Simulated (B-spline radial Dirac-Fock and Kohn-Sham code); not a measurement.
**Elastic scattering of 747 eV electrons by atomic lawrencium**

Method: relativistic (Dirac) partial waves in the static field of the Dirac-Fock atom with Furness-McCarthy exchange, without polarisation or absorption potentials. Computed with a radial finite-basis atomic code.

```
θ (°)  dσ/dΩ (a₀²/sr)  Sherman function
    0             371             0.000
   10            22.6             0.004
   20            3.63             0.022
   30            1.12            -0.032
   40           0.302            -0.168
   50           0.521             0.081
   60           0.544             0.189
   70           0.130             0.437
   80          0.0493            -0.620
   90           0.388            -0.170
  100           0.456            -0.092
  110           0.139            -0.102
  120          0.0306            -0.486
  130           0.260            -0.099
  140           0.292            -0.076
  150          0.0406            -0.167
  160           0.138             0.029
  170           0.771             0.006
  180            1.17             0.000
```

Question: What integrated cross sections go with this distribution?

Answer: The total elastic cross section is 15.1 a₀², the first transport cross section 3.27 a₀² and the second, weighted with (3/2) sin²θ, 3.95 a₀². The mean deflection is ⟨1 − cos θ⟩ = 0.217, and 10 % of the collisions scatter beyond 90°.

On this grid of angles the cross section has minima near 40°, 80°, 120°, 150°, from interference among the few low partial waves with large phase shifts.

Phase shifts modulo π (rad) for κ = −1 to −5: 0.546, 1.223, -1.068, -0.348, 0.424.
